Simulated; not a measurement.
All-electron atom: Bh+ in [Rn] 5f14 6d4 7s2 (the NIST ground configuration). Method: Dirac Kohn-Sham, Slater X-alpha with alpha = 0.688, spin-unpolarised, spherical densities, point nucleus; open shells are shared between the two j in proportion to 2j + 1; computed with a radial shooting solver on a logarithmic mesh with Libxc functionals.

Unscreened Slater integrals over Kohn-Sham orbitals (eV). Large and small components are both included.

| integral | value |
|---|---|
| F0(6d5/2,6d5/2) | 11.609 |
| F2(6d5/2,6d5/2) | 6.0665 |
| F4(6d5/2,6d5/2) | 4.0075 |
| F0(6d5/2,6d3/2) | 12.019 |
| F2(6d5/2,6d3/2) | 6.2701 |
| G2(6d5/2,6d3/2) | 6.2417 |
| G4(6d5/2,6d3/2) | 4.1314 |
| F0(6d5/2,7s1/2) | 9.9917 |
| G2(6d5/2,7s1/2) | 3.9702 |
| F0(6d5/2,5f7/2) | 14.753 |
| F2(6d5/2,5f7/2) | 4.1248 |
| F4(6d5/2,5f7/2) | 2.0164 |
| G1(6d5/2,5f7/2) | 1.5703 |
| G3(6d5/2,5f7/2) | 1.3271 |
| G5(6d5/2,5f7/2) | 1.0446 |
| F0(6d3/2,6d3/2) | 12.482 |
| F2(6d3/2,6d3/2) | 6.5483 |
| F0(6d3/2,7s1/2) | 10.215 |
| G2(6d3/2,7s1/2) | 3.6198 |
| F0(6d3/2,5f7/2) | 15.713 |
| F2(6d3/2,5f7/2) | 4.7318 |
| G3(6d3/2,5f7/2) | 1.6536 |
| G5(6d3/2,5f7/2) | 1.2900 |
| F0(7s1/2,7s1/2) | 9.0925 |
| F0(7s1/2,5f7/2) | 11.581 |
| G3(7s1/2,5f7/2) | 0.52848 |
| F0(5f7/2,5f7/2) | 29.230 |
| F2(5f7/2,5f7/2) | 14.734 |
| F4(5f7/2,5f7/2) | 9.7424 |
| F6(5f7/2,5f7/2) | 7.2058 |

Time and hardware: the calculation behind this took 0.29 s of wall time on one thread (processor not recorded).
